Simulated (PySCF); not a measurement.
Order these species by their calculated properties.

Species are written as SMILES; each is one conformer at its optimised geometry, gas phase, non-relativistic unless stated; the electronic structure was computed with PySCF and density fitting.

The conformers computed, where there is a choice (atom-mapped SMILES and torsion angles):
- `[CH3:1][CH2:2][c:3]1[n:4][c:5]([Cl:6])[cH:7][s:8]1`: C1–C2–C3–N4 94°
- `[CH3:1][Si@H:2]([PH2:3])[O:4][SiH2:5][O:6][SiH3:7]`: C1–Si2–O4–Si5 -16°, Si2–O4–Si5–O6 -23°, O4–Si5–O6–Si7 -4°, H–P3–Si2–C1 73°, H–P3–Si2–C1 166°
- `[SiH3:1][NH:2][c:3]1[cH:4][o:5][cH:6][cH:7][c:8]1=[S:9]`: Si1–N2–C3–C4 0°
- `[CH3:1][SiH2:2][O:3][Si@H:4]([CH3:5])[C:6]#[N:7]`: C1–Si2–O3–Si4 22°, Si2–O3–Si4–C5 120°
- `[N:1]#[C:2][CH2:3][S:4][SiH3:5]`: C2–C3–S4–Si5 61°
- `[OH:1][Si@@:2]1([NH:3][SiH3:4])[CH:5]=[CH:6][CH2:7]1`: O1–Si2–N3–Si4 -169°, H–O1–Si2–N3 -178°
- `[CH3:1][SiH2:2][Si@@H:3]([CH3:4])[SiH2:5][NH2:6]`: C1–Si2–Si3–C4 -159°, Si2–Si3–Si5–N6 45°, H–N6–Si5–Si3 53°, H–N6–Si5–Si3 -171°
- `[CH3:1][S:2](=[O:3])(=[O:4])[C:5]([F:6])([F:7])[F:8]`: C1–S2–C5–F6 180°

The conformers of `[SiH3]O[SiH2]CO[SiH2]P` and `O[SiH2]O[Si@H](P)C[SiH3]` aren't listed.

(1) Rank by static isotropic polarisability, lowest first (B3LYP/def2-SVPD at GFN2-xTB geometries).
A. `[SiH3]O[SiH2]CO[SiH2]P`
B. `[SiH3]NC1=COC=CC1=S`
C. `C[Si@H](P)O[SiH2]O[SiH3]`
D. `CCC1=NC(Cl)=CS1`

(2) Rank by HOMO energy, highest first (B3LYP/def2-SVPD at GFN2-xTB geometries).
A. `C[Si@H](P)O[SiH2]O[SiH3]`
B. `O[SiH2]O[Si@H](P)C[SiH3]`
C. `c1(c(=S)ccoc1)N[SiH3]`
D. `[SiH3]O[SiH2]CO[SiH2]P`
E. `CCc1nc(Cl)cs1`

(3) Rank by electronic spatial extent ⟨r²⟩ about the centre of nuclear charge, lowest first (CAM-B3LYP/def2-SVPD at GFN2-xTB geometries).
A. `[SiH3]N[Si@]1(O)C=CC1`
B. `C[Si@H](C#N)O[SiH2]C`
C. `N#CCS[SiH3]`
D. `C[SiH2][Si@@H](C)[SiH2]N`
E. `CS(=O)(=O)C(F)(F)F`

(4) Rank by dipole moment, highest first (CAM-B3LYP/def2-SVPD at GFN2-xTB geometries).
A. `C[SiH2][Si@@H](C)[SiH2]N`
B. `C[SiH2]O[Si@H](C)C#N`
C. `CS(=O)(=O)C(F)(F)F`
D. `O[Si@@]1(N[SiH3])C=CC1`

(5) Rank by smallest rotational constant, highest first (GFN2-xTB).
A. `N#CCS[SiH3]`
B. `CCc1nc(Cl)cs1`
C. `O[Si@@]1(N[SiH3])C=CC1`
D. `C[Si@H](P)O[SiH2]O[SiH3]`

(6) By how much do the two ends of that ranking differ?

(7) Rank by lowest singlet excitation, highest first (TDDFT B3LYP/def2-SVPD at GFN2-xTB geometries).
A. `[SiH3]NC1=COC=CC1=S`
B. `[SiH3]O[SiH2]CO[SiH2]P`
C. `CCC1=NC(Cl)=CS1`
D. `C[Si@H](P)O[SiH2]O[SiH3]`

(8) By how much do the two ends of that ranking differ?

Results:

(1) D (98.1 au), C (120.4 au), A (123.1 au), B (126.7 au).

(2) C (-6.08 eV), E (-6.75 eV), B (-7.01 eV), A (-7.12 eV), D (-7.26 eV).

(3) C (733 bohr²), E (916 bohr²), A (1211 bohr²), B (1395 bohr²), D (1504 bohr²).

(4) C (3.99 D), B (3.08 D), A (1.14 D), D (0.98 D).

(5) A (1.647 GHz), C (1.042 GHz), B (0.724 GHz), D (0.491 GHz).

(6) By 1.156 GHz, between `N#CCS[SiH3]` and `C[Si@H](P)O[SiH2]O[SiH3]`.

(7) D (6.24 eV), B (6.10 eV), C (5.05 eV), A (2.66 eV).

(8) By 3.58 eV, between `C[Si@H](P)O[SiH2]O[SiH3]` and `[SiH3]Nc1coccc1=S`.

Wall time of the runs: TDDFT CAM-B3LYP/def2-SVPD (5 runs, 10 to 19 atoms), 35 to 92 s each; TDDFT B3LYP/def2-SVPD (5 runs, 14 to 18 atoms), 28 s to 1.9 min each. They ran on one thread of various AMD EPYC and Arm Neoverse processors (where recorded). The times give a sense of scale, and aren't a controlled comparison. Some hosts were shared with other jobs.
